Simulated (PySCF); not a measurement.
Ge2 (SMILES [Ge]=[Ge]), triplet, geometry from GFN2-xTB. Base run: PySCF with BLYP/STO-3G.

The PySCF input:
```python
from pyscf import gto, scf, dft

mol = gto.Mole()
mol.atom = '''
    Ge   -0.00000000   -0.00000000   -1.16521925
    Ge    0.00000000    0.00000000    1.16521925
'''
mol.basis = 'sto-3g'
mol.spin = 2
mol.verbose = 3
mol.build()

mf = dft.UKS(mol)
mf.xc = 'blyp'
mf.kernel()
mf.analyze()
```

The base run was repeated with changes; each row names its change, and settings that it needs were set with it.

| change | ΔE vs base (eV) | <S^2> | SCF cycles | outcome |
|---|---|---|---|---|
| base | 0.00 | 2.001 | 17 | converged |
| charge = 1; multiplicity = 2 | 5.43 | 1.751 | 48 | converged |
| charge = 0; multiplicity = 7 | - | - | 50 | not converged |
| charge = 2; multiplicity = 3 | 18.62 | 2.005 | 9 | converged |
| charge = 0; multiplicity = 5 | - | - | 50 | not converged |
| charge = 1; multiplicity = 4 | - | - | 9 | not converged |
| charge = 2; multiplicity = 3; reference = restricted open-shell | 18.63 | 2.000 | 9 | converged |
| charge = 0; multiplicity = 1 | - | - | 50 | not converged |
| charge = 1; multiplicity = 4; reference = restricted open-shell | 5.09 | 3.750 | 12 | converged |
| charge = -1; multiplicity = 2 | 2.23 | 0.750 | 15 | converged |
| charge = -1; multiplicity = 2; reference = restricted open-shell | - | - | 50 | not converged |
| reference = restricted open-shell | - | - | 50 | not converged |

Open shells are given as the SCF converged; they aren't shown to be the lowest states, and a large step between rows can be another state.

All states are at the same geometry, so the differences are vertical. Another spin state of an ion may lie lower. Anions depend strongly on diffuse functions, and one that lies above the neutral species isn't bound at this level. A row whose <S^2> is well above S(S+1) is a mixture of spin states.
